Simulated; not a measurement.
## Nudged elastic band run: BCl2H5OSi

The input (input.yaml):

```yaml
crystal:
  periodic: [false, false, false]
  atoms:
    - { symbol: B, position_ang: [0.092657, -0.099116, 0.170172] }
    - { symbol: H, position_ang: [0.660601, 0.469778, 1.068563] }
    - { symbol: Cl, position_ang: [1.202771, -0.65514, -1.185822] }
    - { symbol: Cl, position_ang: [-1.423178, 0.743512, -0.404922] }
    - { symbol: O, position_ang: [-0.416526, -1.497834, 0.760761] }
    - { symbol: Si, position_ang: [-0.527456, -2.942855, -0.239286] }
    - { symbol: H, position_ang: [0.803269, -3.582635, -0.290354] }
    - { symbol: H, position_ang: [-1.467862, -3.74536, 0.593805] }
    - { symbol: H, position_ang: [-1.134098, -2.62162, -1.549253] }
    - { symbol: H, position_ang: [-1.144879, -1.350129, 1.383236] }
basis:
  gaussian: { orbitals: def2-SVP }
hamiltonian:
  xc: pbe0
  dispersion: d4
neb:
  order_check: false
  images: 7
  f_tol: 0.05
  max_iterations: 60
  optimiser: fire
  climbing: immediate
  final_atoms:
    - { symbol: B, position_ang: [0.20322261, -0.42926851, -0.71157091] }
    - { symbol: H, position_ang: [-0.66781219, -0.21052999, 2.24518535] }
    - { symbol: Cl, position_ang: [1.554741, 0.68299157, -0.80759264] }
    - { symbol: Cl, position_ang: [-1.44433604, 0.20955652, -0.84123357] }
    - { symbol: O, position_ang: [0.41710819, -1.73447595, -0.54880406] }
    - { symbol: Si, position_ang: [-0.6458227, -3.04557085, -0.40917416] }
    - { symbol: H, position_ang: [0.216497, -4.24110082, -0.22751318] }
    - { symbol: H, position_ang: [-1.52590123, -2.84493166, 0.77387606] }
    - { symbol: H, position_ang: [-1.45071802, -3.16003981, -1.6559081] }
    - { symbol: H, position_ang: [-0.01167961, -0.50802951, 2.48963521] }
  initial_path:
    images:
      - { positions_ang: [[0.092657, -0.099116, 0.170172], [0.660601, 0.469778, 1.068563], [1.202771, -0.65514, -1.185822], [-1.423178, 0.743512, -0.404922], [-0.416526, -1.497834, 0.760761], [-0.527456, -2.942855, -0.239286], [0.803269, -3.582635, -0.290354], [-1.467862, -3.74536, 0.593805], [-1.134098, -2.62162, -1.549253], [-1.144879, -1.350129, 1.383236]] }
      - { positions_ang: [[0.05276196, -0.07102363, 0.1287689], [0.49598294, 0.35149344, 1.1871525], [1.27685361, -0.46821799, -1.13833357], [-1.49647054, 0.54614022, -0.51694986], [-0.28802534, -1.52564932, 0.7004292], [-0.55788701, -2.93952668, -0.23008956], [0.67761899, -3.69551711, -0.29241787], [-1.54957192, -3.64460244, 0.59612066], [-1.12639718, -2.60656067, -1.54703725], [-0.83956652, -1.22793482, 1.41925684]] }
      - { positions_ang: [[0.01286692, -0.04293125, 0.08736581], [0.33136488, 0.23320888, 1.30574201], [1.35093623, -0.28129598, -1.09084513], [-1.56976307, 0.34876845, -0.62897772], [-0.15952468, -1.55346465, 0.64009741], [-0.58831803, -2.93619836, -0.22089311], [0.55196898, -3.80839922, -0.29448175], [-1.63128184, -3.54384487, 0.59843632], [-1.11869635, -2.59150135, -1.54482151], [-0.53425403, -1.10574064, 1.45527767]] }
      - { positions_ang: [[-0.02702812, -0.01483888, 0.04596271], [0.16674683, 0.11492432, 1.42433151], [1.42501884, -0.09437397, -1.0433567], [-1.64305561, 0.15139667, -0.74100557], [-0.03102403, -1.58127997, 0.57976561], [-0.61874904, -2.93287004, -0.21169667], [0.42631896, -3.92128134, -0.29654562], [-1.71299176, -3.44308731, 0.60075198], [-1.11099553, -2.57644202, -1.54260576], [-0.22894155, -0.98354646, 1.49129851]] }
      - { positions_ang: [[-0.06692316, 0.0132535, 0.00455961], [0.00212877, -0.00336024, 1.54292102], [1.49910145, 0.09254804, -0.99586826], [-1.71634814, -0.04597511, -0.85303343], [0.09747663, -1.60909529, 0.51943382], [-0.64918005, -2.92954172, -0.20250023], [0.30066895, -4.03416345, -0.2986095], [-1.79470168, -3.34232974, 0.60306764], [-1.10329471, -2.5613827, -1.54039001], [0.07637093, -0.86135229, 1.52731934]] }
      - { positions_ang: [[0.00061329, -0.09737701, -0.17447302], [-0.16535647, -0.05515268, 1.7184871], [1.51301134, 0.24015892, -0.94879936], [-1.64834512, 0.0179078, -0.85008347], [0.17738452, -1.64044046, 0.25237435], [-0.64834072, -2.958549, -0.25416871], [0.27962596, -4.08589779, -0.28083542], [-1.72750156, -3.21798022, 0.64576975], [-1.19015053, -2.71104698, -1.56926954], [0.0543583, -0.77302159, 1.76789831]] }
      - { positions_ang: [[0.06814973, -0.20800751, -0.35350565], [-0.33284171, -0.10694511, 1.89405319], [1.52692123, 0.3877698, -0.90173045], [-1.58034209, 0.08179071, -0.8471335], [0.25729241, -1.67178562, -0.01468512], [-0.64750138, -2.98755628, -0.30583719], [0.25858298, -4.13763213, -0.26306134], [-1.66030145, -3.0936307, 0.68847185], [-1.27700636, -2.86071125, -1.59814906], [0.03234566, -0.6846909, 2.00847727]] }
      - { positions_ang: [[0.13568617, -0.31863801, -0.53253828], [-0.50032695, -0.15873755, 2.06961927], [1.54083112, 0.53538069, -0.85466154], [-1.51233907, 0.14567362, -0.84418353], [0.3372003, -1.70313079, -0.28174459], [-0.64666204, -3.01656357, -0.35750568], [0.23753999, -4.18936647, -0.24528726], [-1.59310134, -2.96928118, 0.73117395], [-1.36386219, -3.01037553, -1.62702858], [0.01033302, -0.5963602, 2.24905624]] }
      - { positions_ang: [[0.20322261, -0.42926851, -0.71157091], [-0.66781219, -0.21052999, 2.24518535], [1.554741, 0.68299157, -0.80759264], [-1.44433604, 0.20955652, -0.84123357], [0.41710819, -1.73447595, -0.54880406], [-0.6458227, -3.04557085, -0.40917416], [0.216497, -4.24110082, -0.22751318], [-1.52590123, -2.84493166, 0.77387606], [-1.45071802, -3.16003981, -1.6559081], [-0.01167961, -0.50802951, 2.48963521]] }
```

Launched with:

```bash
$ dft run input.yaml --threads 2 --pin off --max-ram 3072MiB --backend cpu --events-out ev --progress --plain --runs-dir out
```

Output, in part (warnings, iteration lines, the closing report on the highest movable image, with atoms numbered from 0):

```
NEB end point (image 0): max|allowed force component| = 1.474e-2 eV/Å (the criterion of neb.relax_end_points is 1.000e-2)
NEB end point (image 8): max|allowed force component| = 5.861e-3 eV/Å (the criterion of neb.relax_end_points is 1.000e-2)
NEB iter   1: max|band force component| = 6.364e0 eV/Å  barrier→ = 3.1102 eV  barrier← = 3.7485 eV  CI = image 4  Δτ_max = 0.0932 Å  (231 SCF iters)
NEB iter   2: max|band force component| = 4.459e0 eV/Å  barrier→ = 2.4428 eV  barrier← = 3.0812 eV  CI = image 4  Δτ_max = 0.0642 Å  (209 SCF iters)
NEB iter   3: max|band force component| = 2.847e0 eV/Å  barrier→ = 2.0978 eV  barrier← = 2.7362 eV  CI = image 4  Δτ_max = 0.1007 Å  (212 SCF iters)
NEB iter   4: max|band force component| = 3.372e0 eV/Å  barrier→ = 1.7382 eV  barrier← = 2.3765 eV  CI = image 4  Δτ_max = 0.0493 Å  (211 SCF iters)
NEB iter   5: max|band force component| = 1.598e0 eV/Å  barrier→ = 1.6608 eV  barrier← = 2.2991 eV  CI = image 4  Δτ_max = 0.0466 Å  (202 SCF iters)
NEB iter   6: max|band force component| = 2.738e0 eV/Å  barrier→ = 1.5265 eV  barrier← = 2.1649 eV  CI = image 4  Δτ_max = 0.0587 Å  (210 SCF iters)
NEB iter   7: max|band force component| = 1.436e0 eV/Å  barrier→ = 1.3627 eV  barrier← = 2.0010 eV  CI = image 4  Δτ_max = 0.0789 Å  (208 SCF iters)
NEB iter   8: max|band force component| = 2.356e0 eV/Å  barrier→ = 1.2017 eV  barrier← = 1.8400 eV  CI = image 4  Δτ_max = 0.0340 Å  (207 SCF iters)
NEB iter   9: max|band force component| = 9.922e-1 eV/Å  barrier→ = 1.1895 eV  barrier← = 1.8278 eV  CI = image 4  Δτ_max = 0.0166 Å  (198 SCF iters)
NEB iter  10: max|band force component| = 9.177e-1 eV/Å  barrier→ = 1.1827 eV  barrier← = 1.8210 eV  CI = image 4  Δτ_max = 0.0322 Å  (186 SCF iters)
NEB iter  11: max|band force component| = 1.011e0 eV/Å  barrier→ = 1.1760 eV  barrier← = 1.8144 eV  CI = image 4  Δτ_max = 0.0442 Å  (201 SCF iters)
NEB iter  12: max|band force component| = 4.621e-1 eV/Å  barrier→ = 1.1789 eV  barrier← = 1.8173 eV  CI = image 4  Δτ_max = 0.0510 Å  (196 SCF iters)
NEB iter  13: max|band force component| = 6.536e-1 eV/Å  barrier→ = 1.1934 eV  barrier← = 1.8317 eV  CI = image 4  Δτ_max = 0.0487 Å  (204 SCF iters)
NEB iter  14: max|band force component| = 5.175e-1 eV/Å  barrier→ = 1.2038 eV  barrier← = 1.8421 eV  CI = image 4  Δτ_max = 0.0467 Å  (203 SCF iters)
NEB iter  15: max|band force component| = 7.522e-1 eV/Å  barrier→ = 1.1891 eV  barrier← = 1.8275 eV  CI = image 4  Δτ_max = 0.0111 Å  (205 SCF iters)
NEB iter  16: max|band force component| = 5.932e-1 eV/Å  barrier→ = 1.1820 eV  barrier← = 1.8204 eV  CI = image 4  Δτ_max = 0.0199 Å  (182 SCF iters)
NEB iter  17: max|band force component| = 6.931e-1 eV/Å  barrier→ = 1.1776 eV  barrier← = 1.8160 eV  CI = image 4  Δτ_max = 0.0243 Å  (177 SCF iters)
NEB iter  18: max|band force component| = 3.073e-1 eV/Å  barrier→ = 1.1783 eV  barrier← = 1.8167 eV  CI = image 4  Δτ_max = 0.0248 Å  (186 SCF iters)
NEB iter  19: max|band force component| = 7.096e-1 eV/Å  barrier→ = 1.1774 eV  barrier← = 1.8157 eV  CI = image 4  Δτ_max = 0.0103 Å  (184 SCF iters)
NEB iter  20: max|band force component| = 2.306e-1 eV/Å  barrier→ = 1.1743 eV  barrier← = 1.8127 eV  CI = image 4  Δτ_max = 0.0043 Å  (170 SCF iters)
NEB iter  21: max|band force component| = 2.239e-1 eV/Å  barrier→ = 1.1725 eV  barrier← = 1.8108 eV  CI = image 4  Δτ_max = 0.0085 Å  (157 SCF iters)
NEB iter  22: max|band force component| = 2.213e-1 eV/Å  barrier→ = 1.1701 eV  barrier← = 1.8084 eV  CI = image 4  Δτ_max = 0.0123 Å  (156 SCF iters)
NEB iter  23: max|band force component| = 1.986e-1 eV/Å  barrier→ = 1.1683 eV  barrier← = 1.8066 eV  CI = image 4  Δτ_max = 0.0158 Å  (163 SCF iters)
NEB iter  24: max|band force component| = 1.871e-1 eV/Å  barrier→ = 1.1668 eV  barrier← = 1.8051 eV  CI = image 4  Δτ_max = 0.0186 Å  (164 SCF iters)
NEB iter  25: max|band force component| = 1.604e-1 eV/Å  barrier→ = 1.1648 eV  barrier← = 1.8031 eV  CI = image 4  Δτ_max = 0.0209 Å  (163 SCF iters)
NEB iter  26: max|band force component| = 1.461e-1 eV/Å  barrier→ = 1.1622 eV  barrier← = 1.8005 eV  CI = image 4  Δτ_max = 0.0253 Å  (165 SCF iters)
NEB iter  27: max|band force component| = 1.412e-1 eV/Å  barrier→ = 1.1594 eV  barrier← = 1.7978 eV  CI = image 4  Δτ_max = 0.0302 Å  (179 SCF iters)
NEB iter  28: max|band force component| = 1.567e-1 eV/Å  barrier→ = 1.1570 eV  barrier← = 1.7953 eV  CI = image 4  Δτ_max = 0.0350 Å  (183 SCF iters)
NEB iter  29: max|band force component| = 2.320e-1 eV/Å  barrier→ = 1.1544 eV  barrier← = 1.7927 eV  CI = image 4  Δτ_max = 0.0065 Å  (197 SCF iters)
NEB iter  30: max|band force component| = 3.123e-1 eV/Å  barrier→ = 1.1537 eV  barrier← = 1.7920 eV  CI = image 4  Δτ_max = 0.0021 Å  (168 SCF iters)
NEB iter  31: max|band force component| = 1.439e-1 eV/Å  barrier→ = 1.1536 eV  barrier← = 1.7919 eV  CI = image 4  Δτ_max = 0.0031 Å  (151 SCF iters)
NEB iter  32: max|band force component| = 1.466e-1 eV/Å  barrier→ = 1.1534 eV  barrier← = 1.7917 eV  CI = image 4  Δτ_max = 0.0003 Å  (150 SCF iters)
NEB iter  33: max|band force component| = 1.236e-1 eV/Å  barrier→ = 1.1534 eV  barrier← = 1.7917 eV  CI = image 4  Δτ_max = 0.0005 Å  (131 SCF iters)
NEB iter  34: max|band force component| = 8.171e-2 eV/Å  barrier→ = 1.1533 eV  barrier← = 1.7917 eV  CI = image 4  Δτ_max = 0.0007 Å  (133 SCF iters)
NEB iter  35: max|band force component| = 6.872e-2 eV/Å  barrier→ = 1.1533 eV  barrier← = 1.7916 eV  CI = image 4  Δτ_max = 0.0008 Å  (136 SCF iters)
NEB iter  36: max|band force component| = 6.924e-2 eV/Å  barrier→ = 1.1532 eV  barrier← = 1.7915 eV  CI = image 4  Δτ_max = 0.0008 Å  (136 SCF iters)
NEB iter  37: max|band force component| = 1.088e-1 eV/Å  barrier→ = 1.1531 eV  barrier← = 1.7914 eV  CI = image 4  Δτ_max = 0.0009 Å  (135 SCF iters)
NEB iter  38: max|band force component| = 1.251e-1 eV/Å  barrier→ = 1.1530 eV  barrier← = 1.7913 eV  CI = image 4  Δτ_max = 0.0012 Å  (134 SCF iters)
NEB iter  39: max|band force component| = 1.098e-1 eV/Å  barrier→ = 1.1528 eV  barrier← = 1.7912 eV  CI = image 4  Δτ_max = 0.0015 Å  (136 SCF iters)
NEB iter  40: max|band force component| = 7.131e-2 eV/Å  barrier→ = 1.1527 eV  barrier← = 1.7910 eV  CI = image 4  Δτ_max = 0.0019 Å  (138 SCF iters)
NEB iter  41: max|band force component| = 7.156e-2 eV/Å  barrier→ = 1.1525 eV  barrier← = 1.7908 eV  CI = image 4  Δτ_max = 0.0024 Å  (140 SCF iters)
NEB iter  42: max|band force component| = 8.064e-2 eV/Å  barrier→ = 1.1522 eV  barrier← = 1.7906 eV  CI = image 4  Δτ_max = 0.0029 Å  (144 SCF iters)
NEB iter  43: max|band force component| = 7.249e-2 eV/Å  barrier→ = 1.1519 eV  barrier← = 1.7902 eV  CI = image 4  Δτ_max = 0.0036 Å  (141 SCF iters)
NEB iter  44: max|band force component| = 7.019e-2 eV/Å  barrier→ = 1.1515 eV  barrier← = 1.7899 eV  CI = image 4  Δτ_max = 0.0044 Å  (150 SCF iters)
NEB iter  45: max|band force component| = 8.812e-2 eV/Å  barrier→ = 1.1511 eV  barrier← = 1.7894 eV  CI = image 4  Δτ_max = 0.0055 Å  (153 SCF iters)
NEB iter  46: max|band force component| = 6.627e-2 eV/Å  barrier→ = 1.1506 eV  barrier← = 1.7889 eV  CI = image 4  Δτ_max = 0.0067 Å  (155 SCF iters)
NEB iter  47: max|band force component| = 6.263e-2 eV/Å  barrier→ = 1.1500 eV  barrier← = 1.7883 eV  CI = image 4  Δτ_max = 0.0082 Å  (156 SCF iters)
NEB iter  48: max|band force component| = 5.754e-2 eV/Å  barrier→ = 1.1493 eV  barrier← = 1.7876 eV  CI = image 4  Δτ_max = 0.0100 Å  (164 SCF iters)
NEB iter  49: max|band force component| = 9.255e-2 eV/Å  barrier→ = 1.1484 eV  barrier← = 1.7868 eV  CI = image 4  Δτ_max = 0.0119 Å  (161 SCF iters)
NEB iter  50: max|band force component| = 5.619e-2 eV/Å  barrier→ = 1.1475 eV  barrier← = 1.7859 eV  CI = image 4  Δτ_max = 0.0140 Å  (165 SCF iters)
NEB iter  51: max|band force component| = 4.918e-2 eV/Å  barrier→ = 1.1465 eV  barrier← = 1.7849 eV  CI = image 4  Δτ_max = 0.0000 Å  (340 SCF iters)
Total energy: -35702.74299419 eV, -1312.0516048482 hartree
Atom 0 at    -0.007769    -0.217964     0.044579 Å, force    -0.004429     0.010257     0.007575 eV/Å
Atom 1 at     0.050849     0.196862     1.329547 Å, force    -0.003076    -0.006919     0.003123 eV/Å
Atom 2 at     1.436458     0.375815    -0.824822 Å, force    -0.009520     0.025472     0.007976 eV/Å
Atom 3 at    -1.619560     0.247727    -0.612102 Å, force    -0.000746     0.013067     0.000092 eV/Å
Atom 4 at     0.077456    -1.681878     0.437464 Å, force     0.007306     0.004120    -0.025820 eV/Å
Atom 5 at    -0.688822    -3.055944    -0.225503 Å, force    -0.000713    -0.001531    -0.000681 eV/Å
Atom 6 at     0.322223    -4.145116    -0.203398 Å, force    -0.010593    -0.005915     0.020599 eV/Å
Atom 7 at    -1.855122    -3.411206     0.627757 Å, force    -0.004147     0.018500    -0.001061 eV/Å
Atom 8 at    -1.103467    -2.728193    -1.612529 Å, force     0.006687    -0.027692    -0.003463 eV/Å
Atom 9 at     0.033054    -0.861502     1.345906 Å, force     0.019230    -0.029358    -0.008340 eV/Å
Dipole moment:    -0.124293    -0.534537     0.345801 e Å
```

The run converged. The order of the point at the top wasn't checked. The orbitals stay closed-shell, which can raise the energy where a bond breaks towards radicals; this wasn't checked here.

Final band (atoms are numbered from 1 in the order of the input):

| image | path coordinate (Å) | energy (kcal/mol) | B1–H2 (Å) | O5–H10 (Å) | H2–H10 (Å) |
| --- | --- | --- | --- | --- | --- |
| 0 | 0.00 | 0.0 | 1.21 | 0.97 | 2.58 |
| 1 | 0.74 | 0.7 | 1.21 | 0.97 | 2.42 |
| 2 | 1.48 | 2.2 | 1.21 | 0.97 | 2.25 |
| 3 | 2.23 | 4.7 | 1.22 | 0.97 | 1.92 |
| 4 | 2.97 | 26.4 | 1.35 | 1.22 | 1.06 |
| 5 | 3.66 | 0.1 | 1.91 | 1.88 | 0.77 |
| 6 | 4.35 | -11.2 | 2.47 | 2.42 | 0.76 |
| 7 | 5.04 | -13.9 | 2.78 | 2.74 | 0.76 |
| 8 | 5.73 | -14.7 | 3.09 | 3.30 | 0.76 |

Run time: 17 min on 2 threads of Arm Neoverse V1 (shared host), peak memory 0.26 GiB.
